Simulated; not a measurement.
PBE against B3LYP (VWN5) for W(O)2(OH)2 (SMILES [O]=[W](=[O])([OH])[OH]), multiplicity 1. Each level is taken at its own relaxed geometries (where no basis is named, def2-TZVP with def2 ECPs; DFT functionals carry a dispersion term only where D3 is named).

The structure compared is the lowest at B3LYP (VWN5) among those that both levels reach and that pass the checks made (modes over 15 cm⁻¹, clear bonding, no singlet with degenerate open orbitals and, where defined, T1 under 0.022 for singlets or 0.03 for open shells and <S²> within 0.1 of the pure value). Its geometry at B3LYP (VWN5):

```xyz
7

W      0.3568     0.0123     0.0566
O      1.4680     1.0024    -0.7979
O      1.2137    -0.9098     1.2229
O     -0.5001    -1.1395    -1.1792
H     -0.5875    -2.0941    -1.0909
O     -0.9155     1.0905     0.9547
H     -1.0356     2.0380     0.8335
```
Charge 0, spin multiplicity 1.

```csv
quantity,PBE,B3LYP (VWN5),PBE − B3LYP (VWN5)
[O]=[W](=[O])([OH])[OH] (Cs) above [O]=[W](=[O])([OH])[OH] (C2) [another conformation or arrangement] (kcal/mol),0.5,0.5,0.0
mean O–H bond (Å),0.971,0.963,+0.009
shortest O–W bond (Å),1.726,1.716,+0.010
longest O–W bond (Å),1.902,1.894,+0.008
highest mode (cm⁻¹),3745,3845,-100
harmonic zero-point energy (kcal/mol),19.83,20.29,-0.46
```

Energy differences are electronic, without zero-point terms. The ab initio and DFT runs are restricted. Only some starts were tried; other isomers or loose complexes may lie lower. Modes are matched by rank, not by symmetry. 

B3LYP (VWN5) is itself an approximate functional, so these are differences between two approximations. Differences are taken before rounding.
Like structures have the same bonds, angles within 12° and torsions within 30°; open shells and d-metal species must also agree within 0.045 Å and 12 % in the top mode, and such a diatomic may not be both longer by over 0.015 Å and stiffer by over 3 % at one level, to screen out the grossest mismatches of electronic state.
Spin–orbit coupling is left out, which matters for heavy atoms.
Bonds are judged by distance (1.2 times the sum of covalent radii, 1.32 for bridging hydrogen, 1.5 where pieces are held stiffly; atoms across a flat four-ring of two O, N, S or halogen bridges, and doubly bridged s-block atoms, are not joined).
